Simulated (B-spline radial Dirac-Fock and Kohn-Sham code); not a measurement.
**X-ray emission lines of No⁵²⁺**

System: nobelium as No⁵²⁺, 1s2 2s2 2p6 3s2 3p6 3d10 4s2 4p6 4d10 4f4.

Input of the calculation (task.json; shells as n, l, electrons):

```json
{"items": [{
  "Z": 102,
  "q": 52,
  "cfg": [[1, 0, 2], [2, 0, 2], [2, 1, 6], [3, 0, 2], [3, 1, 6], [3, 2, 10], [4, 0, 2], [4, 1, 6], [4, 2, 10], [4, 3, 4]],
  "A": 259,
  "rrms": 5.8989,
  "do": ["binding"]
}]}
```

Launch: `python xray_run.py task.json out`

Model: multi-electron Dirac-Fock with separately optimised hole states, Breit and Lamb-shift corrections added in first order. Program: a radial finite-basis atomic code. A line energy is the difference of two single-hole energies; the list is a selection of electric-dipole transitions between resolved j subshells. Correlation and solid-state effects are left out.

```tsv
line	energy (eV)	wavelength (Å)
K-N3	148070.4	0.083733
K-N2	147589.6	0.084006
K-M3	143568.8	0.086359
K-M2	142018.8	0.087301
K-L3	127362.8	0.097347
K-L2	120954.7	0.10250
L1-N3	28088.5	0.44140
L1-N2	27607.7	0.44909
L2-N4	27430.9	0.45199
L2-N1	26430.5	0.46909
L1-M3	23586.9	0.52565
L2-M4	23277.1	0.53265
L1-M2	22036.9	0.56262
L3-N5	21111.9	0.58727
L3-N4	21022.7	0.58976
L2-M1	20624.7	0.60114
L3-N1	20022.4	0.61923
L3-M5	17159.5	0.72254
L3-M4	16868.9	0.73499
L3-M1	14216.6	0.87211
```
